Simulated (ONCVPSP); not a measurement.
# Building the ONCV potential for U (Z = 92) (PBE, fully relativistic).

```json
{"Element": "U (Z = 92)", "Generator": "ONCVPSP 4.0.1", "Type": "optimised norm-conserving Vanderbilt (ONCV)", "Functional": "PBE", "Relativity": "fully relativistic", "Frozen core": "[Xe] 4f14", "Valence charge": "24", "Reference configuration": "5d10 5f3 6s2 6p6 6d1 7s1.5 (charge +0.5)", "Partial waves": "6s+7s: rc 2.60 bohr, ncon 3, nbas 6, qcut 5.4 1/bohr, 2 projectors; 6p: rc 3.15 bohr, ncon 3, nbas 7, qcut 4.2 1/bohr, 1 projector; 5d+6d: rc 1.65 bohr, ncon 4, nbas 9, qcut 8.1 1/bohr, 2 projectors; 5f: rc 1.50 bohr, ncon 5, nbas 10, qcut 12.6 1/bohr, 2 projectors, debl 2.3 Ha", "Local potential": "polynomial inside 1.40 bohr (lpopt 5, dvloc0 6 Ha)", "Core correction": "Teter function, fcfact 2, rcfact 1.6"}
```

Open shells are filled in proportion to 2j + 1.

Estimate the cutoffs (Ha) at which the residual kinetic energy of the hardest occupied pseudo-wave falls to 1 and 0.1 mHa per electron.

53 Ha and 62 Ha.

What does a ghost test show?

No bound ghost flagged; GHOST(+) flagged for s at 35.3 eV.

Which valence shell sets the plane-wave cutoff?

5f: 53 Ha for 1 mHa per electron, against 30 Ha for 5d.

Tests: 5d10 5f3 6s2 6p6 6d1 7s2; 5d10 5f3 6s2 6p6 6d1 7s1; 5d10 5f3 6s2 6p6 6d1 7s0; 5d10 5f3 6s2 6p6 6d1 7s0 7p2. Which has the largest error in its energy relative to the reference configuration, and how large is it?

5d10 5f3 6s2 6p6 6d1 7s0 7p2, with +397 meV (all-electron minus pseudo) on +3.70 eV.

Time and hardware: the ONCVPSP run behind this needed 17 s of wall time on one thread (processor not recorded).
